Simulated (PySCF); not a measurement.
## Computed properties of O₂Si, SMILES O=[Si]=O

silicon dioxide molecule (O₂Si), SMILES O=[Si]=O. Geometry optimised at ωB97X-D3(BJ)/def2-TZVP. Other conformers were not sampled. All values are computed for the isolated molecule unless a solvent is named; none is compared with measurement here.

**Structure.** The optimised structure has D∞h symmetry. All 4 harmonic modes at ωB97X-D3(BJ)/def2-TZVP (PySCF) are real, so it is a minimum. With heavy atoms numbered as in [O:1]=[Si:2]=[O:3], the shortest bond between them is O1–Si2 at 1.505 Å and the longest Si2–O3 at 1.505 Å.

**Vibrations.** The strongest infrared lines (harmonic, unscaled, degenerate partners summed) lie at 310 cm⁻¹ (185 km/mol, Si 53 %, O 47 %), 1481 cm⁻¹ (107 km/mol, Si 53 %, O 47 %). The softest mode is at 310 cm⁻¹ and the zero-point energy is 4.5 kcal/mol.

**Electronic structure.** B3LYP/def2-TZVPD (PySCF) places the frontier levels at -9.75 and -3.88 eV, a gap of 5.87 eV, and gives a dipole moment of 0.00 D and a mean polarisability of 29.8 bohr³. PBE/def2-TZVPD (PySCF) at the same geometry gives -8.46 and -4.49 eV, so its gap is 1.90 eV narrower. An orbital gap is neither the optical nor the fundamental gap.

**Excitations.** TDDFT-ωB97X/def2-TZVPD (PySCF) has S1 at 4.59 eV (270 nm, f = 0.000, dark); the most intense of the 10 singlets computed lies at 6.06 eV (f = 0.16). Strengths of degenerate partners are summed. T1 (TDA) is at 4.23 eV. TDDFT-PBE/def2-TZVPD (PySCF) puts S1 at 4.09 eV. No vertical singlet excitation falls in the visible range (under 3.1 eV).

**NMR.** GIAO shifts at KT2/pcSseg-2 (PySCF) (non-relativistic, atoms alike by connectivity averaged): ²⁹Si at -1.0 ppm against TMS.

**Solvation.** SMD-B3LYP/6-31G* (PySCF) gives -7.5 kcal/mol in water, -3.0 kcal/mol in n-hexane, -4.8 kcal/mol in chlorobenzene (1 M in both phases, gas-phase geometry); of these solvents water holds the molecule best.
